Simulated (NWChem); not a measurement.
```json
[
 {"": "A", "SMILES": "[In]([F])([CH3])[Cl]", "formula": "CH3ClFIn", "geometry optimised at": "PBE0/def2-SVP"},
 {"": "B", "SMILES": "[Mg]([OH])[NH2]", "formula": "MgNH3O", "geometry optimised at": "PBE0/def2-SVP"},
 {"": "C", "SMILES": "N[Se]O", "formula": "NH3SeO", "geometry optimised at": "PBE0/def2-SVP"},
 {"": "D", "SMILES": "[CH3][In]([Cl])[Br]", "formula": "CH3BrClIn", "geometry optimised at": "PBE0/def2-SVP"}
]
```

Question: Rank by static isotropic polarisability, lowest first, as NWChem gives it at PBE0/def2-SVPD; def2 core potentials past Kr. Flexible species stand in one conformer each, which need not be the lowest.

Answer: B (36.1 bohr³), C (43.2 bohr³), A (61.1 bohr³), D (86.6 bohr³)
